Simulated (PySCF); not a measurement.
Species: ZrF4(en), C₂H₈F₄N₂Zr (singlet state).
Bonds: Zr1–F2, Zr1–F3, Zr1–N4, Zr1–N7, Zr1–F16, Zr1–F17, N4–C5, C5–C6, C6–N7. Hydrogens: H8, H9 on N4; H10, H11 on C5; H12, H13 on C6; H14, H15 on N7.

Computed by this run: PBE0-D3(BJ)/def2-SVP geometry optimisation, gas phase, def2 core potentials past Kr in PySCF; density fitting, grid level 1; the optimiser is geomeTRIC in internal coordinates, started from a GFN2-xTB structure with every atom displaced at random (about 0.03 Å).

Step 2: E = -17314.7632 eV
```
atom  x, y, z in Å  |  force x, y, z in eV/Å
Zr1    -1.2724   -1.3260   -0.0049    0.321  -0.370  -0.061
F2     -0.8743   -0.8546    1.8538   -0.014  -0.144   0.160
F3     -0.9325   -0.9852   -1.9021    0.131   0.077   0.119
N4      1.1177   -0.8974    0.0240   -0.264  -0.248  -0.301
C5      1.4068    0.4791   -0.3619   -0.136   0.067   0.138
C6      0.4423    1.4132    0.3566    0.080  -0.032  -0.132
N7     -0.9346    1.0784    0.0049   -0.084  -0.090  -0.138
H8      1.4167   -1.1056    0.9762    0.056  -0.043  -0.048
H9      1.5099   -1.5828   -0.6238    0.200   0.131   0.155
H10     2.4401    0.7843   -0.1246    0.047  -0.037  -0.085
H11     1.2595    0.5578   -1.4504    0.053   0.018   0.024
H12     0.5455    1.2689    1.4407    0.010   0.042   0.062
H13     0.7129    2.4567    0.1227   -0.073   0.047   0.037
H14    -1.1915    1.4181   -0.9213    0.053   0.035  -0.054
H15    -1.6064    1.4600    0.6691    0.054   0.056   0.033
F16    -3.1398   -0.9214   -0.0161   -0.380   0.032   0.049
F17    -0.9286   -3.2440    0.0173   -0.053   0.460   0.043
```

Step 3: E = -17314.7815 eV
```
atom  x, y, z in Å  |  force x, y, z in eV/Å
Zr1    -1.2862   -1.3161    0.0129    0.113  -0.110   0.247
F2     -0.9064   -0.9972    1.8980    0.091   0.194   0.164
F3     -0.8514   -0.9079   -1.8331    0.028   0.032  -0.558
N4      1.0963   -0.9038    0.0152    0.179  -0.146  -0.042
C5      1.4013    0.4765   -0.3585   -0.136  -0.100  -0.220
C6      0.4377    1.4166    0.3404    0.020   0.079   0.028
N7     -0.9410    1.0767   -0.0087    0.055   0.035   0.132
H8      1.4194   -1.1219    0.9585    0.022  -0.002  -0.009
H9      1.5332   -1.5633   -0.6338   -0.033   0.088   0.162
H10     2.4423    0.7679   -0.1444    0.038  -0.012   0.081
H11     1.2641    0.5442   -1.4513   -0.014   0.065   0.092
H12     0.5329    1.3009    1.4297    0.048  -0.012   0.049
H13     0.6993    2.4611    0.0980   -0.033   0.014  -0.006
H14    -1.1791    1.4001   -0.9468   -0.031  -0.053   0.019
H15    -1.6003    1.4891    0.6491   -0.021   0.106  -0.032
F16    -3.1607   -0.9199    0.0075   -0.347   0.042  -0.026
F17    -0.9300   -3.2034    0.0276    0.020  -0.220  -0.081
```

Step 4: E = -17314.8042 eV
```
atom  x, y, z in Å  |  force x, y, z in eV/Å
Zr1    -1.2860   -1.3245    0.0056   -0.218   0.167  -0.016
F2     -0.8877   -0.9366    1.8838    0.006   0.016  -0.015
F3     -0.8842   -0.9446   -1.8745   -0.004   0.017   0.047
N4      1.1033   -0.9079    0.0161   -0.016  -0.085  -0.069
C5      1.3997    0.4744   -0.3573   -0.021   0.006  -0.067
C6      0.4402    1.4171    0.3479    0.027   0.003   0.044
N7     -0.9389    1.0795   -0.0004   -0.010  -0.040   0.048
H8      1.4242   -1.1215    0.9608   -0.008   0.011   0.016
H9      1.5479   -1.5658   -0.6241    0.031   0.025   0.042
H10     2.4411    0.7643   -0.1362    0.003  -0.005   0.027
H11     1.2622    0.5520   -1.4472   -0.012   0.023   0.018
H12     0.5420    1.2973    1.4380    0.007  -0.005  -0.015
H13     0.6975    2.4633    0.1072    0.004  -0.013  -0.012
H14    -1.1803    1.4051   -0.9368   -0.005  -0.015  -0.002
H15    -1.5961    1.4961    0.6580   -0.015   0.040  -0.040
F16    -3.1834   -0.9338    0.0014    0.225  -0.076   0.002
F17    -0.9301   -3.2150    0.0180    0.007  -0.069  -0.010
```

**Question.** Estimate the geometry and energy of step 5. (The exact step hangs on the optimiser's Hessian estimate; all steps are aligned on step 4, rigid shifts and turns removed.)

**Answer.** E = -17314.8070 eV, largest force 0.078 eV/Å
```
atom  x, y, z in Å  |  force x, y, z in eV/Å
Zr1    -1.2866   -1.3232    0.0063    0.045   0.044  -0.006
F2     -0.8889   -0.9254    1.8837    0.007  -0.006  -0.019
F3     -0.8876   -0.9382   -1.8733   -0.007   0.018   0.038
N4      1.1022   -0.9104    0.0146   -0.016  -0.053  -0.055
C5      1.3972    0.4725   -0.3587    0.014   0.015  -0.010
C6      0.4404    1.4154    0.3493    0.005  -0.005   0.018
N7     -0.9397    1.0797    0.0010   -0.017  -0.019   0.043
H8      1.4214   -1.1219    0.9604   -0.009   0.017   0.011
H9      1.5523   -1.5670   -0.6223    0.031   0.005   0.019
H10     2.4385    0.7612   -0.1336   -0.003  -0.001   0.003
H11     1.2589    0.5558   -1.4475   -0.005  -0.002   0.004
H12     0.5444    1.2949    1.4387   -0.004  -0.004  -0.007
H13     0.6997    2.4604    0.1067   -0.001  -0.002  -0.005
H14    -1.1799    1.4020   -0.9367    0.010  -0.013  -0.013
H15    -1.5980    1.5020    0.6547   -0.003   0.030  -0.022
F16    -3.1741   -0.9418    0.0026   -0.041  -0.021   0.001
F17    -0.9286   -3.2166    0.0143   -0.007  -0.004   0.000
```

The energy changes by -0.0028 eV. The first-order estimate −F·Δx gives -0.0051 eV and the mean of the old and new forces, exact on a quadratic surface, -0.0029 eV. The step makes an angle of 59° with the force vector and moves no atom by more than 0.012 Å.

What follows is the cost of the whole optimisation. The run took 8.1 min wall on one thread of an AMD EPYC 7R43, no GPU, on a shared host, and the process peaked at 0.81 GiB of memory.
